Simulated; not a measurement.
Cn, configuration [Rn] 5f14 6d10 7s2 (a chosen configuration; the ground configuration is not known).

All-electron calculation, Dirac Kohn-Sham, LDA (Slater exchange, Perdew-Wang correlation), spin-unpolarised, spherical densities, point nucleus. Program: a radial shooting solver on a logarithmic mesh with Libxc functionals.

Energy parts (hartree):
part                        energy
total                  -47500.7909
kinetic                 69554.6034
electron-nucleus      -133290.6342
Hartree                 16917.9681
exchange-correlation     -682.7282

Orbitals (lengths in bohr, moments of r in powers of bohr; r(90%) holds 90 % of the orbital's charge):
orbital  occ.  eigenvalue (hartree)  r(90%)
1s1/2       2             -7085.994  0.0186
2s1/2       2             -1440.045  0.0648
2p1/2       2             -1394.421  0.0548
2p3/2       4             -994.0062  0.0728
3s1/2       2             -385.1409   0.158
3p1/2       2             -365.0421   0.151
3p3/2       4             -268.1974   0.184
3d3/2       4             -240.1584   0.163
3d5/2       6             -223.7229   0.171
4s1/2       2             -109.6874   0.328
4p1/2       2             -100.2822   0.326
4p3/2       4             -72.70127   0.387
4d3/2       4             -59.08760   0.383
4d5/2       6             -54.66747   0.399
4f5/2       6             -36.78549   0.381
4f7/2       8             -35.48564   0.389
5s1/2       2             -28.30015   0.636
5p1/2       2             -24.18542   0.653
5p3/2       4             -16.26318   0.774
5d3/2       4             -10.56992   0.834
5d5/2       6              -9.45885   0.871
6s1/2       2              -5.02151    1.30
6p1/2       2              -3.56661    1.41
5f5/2       6              -2.75810    1.06
5f7/2       8              -2.52581    1.09
6p3/2       4              -1.93458    1.76
6d3/2       4              -0.37999    2.54
7s1/2       2              -0.35894    3.60
6d5/2       6              -0.26259    2.82
7p1/2       0              -0.10806    5.04
7p3/2       0              -0.02393    8.12

The highest occupied level is 6d5/2 at -7.145 eV. Summed over all electrons, <r^2> = 78.42 bohr^2, which gives a Langevin (diamagnetic) susceptibility term of -62.1 x 10^-6 cm^3/mol. The density falls to 0.001 e/bohr^3 at r = 4.30 bohr.

Cost: the calculation behind this needed 0.34 s on one thread of Arm Neoverse N1. The host was shared with other jobs, which can slow a run.
